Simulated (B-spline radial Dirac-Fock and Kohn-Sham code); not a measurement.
# Ac³⁺ 5p3/2: cross section and angular parameters

System: the Ac³⁺ ion, configuration 1s2 2s2 2p6 3s2 3p6 3d10 4s2 4p6 4d10 4f14 5s2 5p6 5d10 6s2 6p6; threshold 197.6 eV (orbital energy of the model). The computed values come from a radial finite-basis atomic code: Dirac-Hartree-Slater photoionisation with a Latter tail; cross sections with all multipoles, angular parameters from the dipole term and its interference with E2.

The run's input, task.json:

```json
{"items": [{
  "Z": 89,
  "q": 3,
  "cfg": [[1, 0, 2], [2, 0, 2], [2, 1, 6], [3, 0, 2], [3, 1, 6], [3, 2, 10], [4, 0, 2], [4, 1, 6], [4, 2, 10], [4, 3, 14], [5, 0, 2], [5, 1, 6], [5, 2, 10], [6, 0, 2], [6, 1, 6]],
  "A": 227,
  "rrms": 5.6697,
  "do": "xps",
  "hv": [76.2, 80, 81.8, 91.5, 92.3, 263.0, 292.0, 300, 346.0, 364.0, 373.0, 400, 436.0, 471.0, 475.0, 600, 807.0, 915.0, 1000, 1020.0, 1253.6, 1510.0, 2000, 2110.0, 3120.0, 4790.0, 7610.0, 8047.8, 9090.0, 13500.0]
}]}
```

Command: `python xray2_run.py task.json out`

For linearly polarised light dσ/dΩ = σ/(4π) [1 + β P₂(cos θ) + (δ + γ cos²θ) sin θ cos φ], with θ from the polarisation vector and φ the angle between the beam and the projection of the electron momentum on the plane normal to the polarisation.

```
hν (eV)  σ (kb)       β       γ       δ
    263     224  -0.490   0.001   0.014
    292     200  -0.373  -0.079   0.034
    300     195  -0.338  -0.091   0.039
    346     169  -0.131  -0.105   0.054
    364       ?       ?       ?       ?
    373     156  -0.014  -0.086   0.058
    400     146   0.098  -0.058   0.059
    436     133   0.232  -0.014   0.059
    471     123   0.345   0.030   0.058
    475     121   0.357   0.035   0.057
    600    93.4   0.658   0.169   0.047
    807    64.1   0.963   0.297   0.029
    915    53.9   1.069   0.325   0.021
   1000    47.6   1.136   0.335   0.017
   1020    46.3   1.150   0.336   0.016
 1253.6    34.5   1.286   0.325   0.007
   1510    26.1   1.389   0.287   0.001
   2000    16.6   1.514   0.187  -0.004
   2110    15.2   1.535   0.165  -0.004
   3120    7.76   1.655   0.012  -0.002
   4790    3.47   1.735  -0.049   0.007
   7610    1.34   1.774   0.137   0.018
 8047.8    1.19   1.775   0.181   0.019
   9090   0.910   1.776   0.293   0.022
  13500   0.365   1.756   0.807   0.033
```

Q: Give the values at 364 eV.

A: σ = 160 kb, β = -0.053, γ = -0.094, δ = 0.057.
